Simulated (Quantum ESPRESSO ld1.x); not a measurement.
Values are calculated unless marked as measured or tabulated.
Fr17+, 70 electrons, occupied as [Xe] 4f14 5d2.

Code: ld1.x of Quantum ESPRESSO 7.5. Model: non-relativistic Kohn-Sham, LDA (Slater exchange, VWN5 correlation), spin-unpolarised, spherical densities, point nucleus; relativity is left out, which matters for an element this heavy.

Energy parts (eV):
| part | energy |
|---|---|
| total | -608826.55 |
| kinetic | 608661.67 |
| electron-nucleus | -1422228.65 |
| Hartree | 214958.12 |
| exchange-correlation | -10217.69 |

Orbitals (lengths in bohr, moments of r in powers of bohr):
orbital	occ.	eigenvalue (eV)	<r^2>	<1/r>	<r>
1s	2	-89691.690	0.0004043	86.40	0.01740
2s	2	-15633.689	0.006235	20.44	0.07296
2p	6	-15108.693	0.004584	20.48	0.06156
3s	2	-4095.901	0.03793	8.001	0.1825
3p	6	-3841.800	0.03469	7.965	0.1733
3d	10	-3366.245	0.02639	7.911	0.1505
4s	2	-1228.885	0.1738	3.585	0.3931
4p	6	-1114.213	0.1754	3.508	0.3936
4d	10	-901.009	0.1766	3.352	0.3922
4f	14	-607.965	0.1729	3.095	0.3842
5s	2	-486.590	0.7004	1.708	0.7937
5p	6	-441.610	0.7529	1.636	0.8217
5d	2	-361.960	0.8824	1.488	0.8869

The highest occupied level is 5d at -361.96 eV. For comparison, the ionisation energy in NIST's Atomic Spectra Database is 375 eV (theoretical). In exact Kohn-Sham theory the highest level is minus the ionisation energy, but local and semilocal functionals leave it too shallow, through self-interaction and a potential that decays too fast; potentials with the right tail come closer. Virial ratio -V/T = 2.00027. Summed over all electrons, <r^2> = 13.86 bohr^2, which gives a Langevin (diamagnetic) susceptibility term of -11 x 10^-6 cm^3/mol. The density falls to 0.001 e/bohr^3 at r = 1.92 bohr.

Beside tabulated values, note that spin-unpolarised runs miss the spin-polarisation part of the exchange energy of open shells.

Run time: the run behind this took 1.3 s of wall time on one thread (processor not recorded).
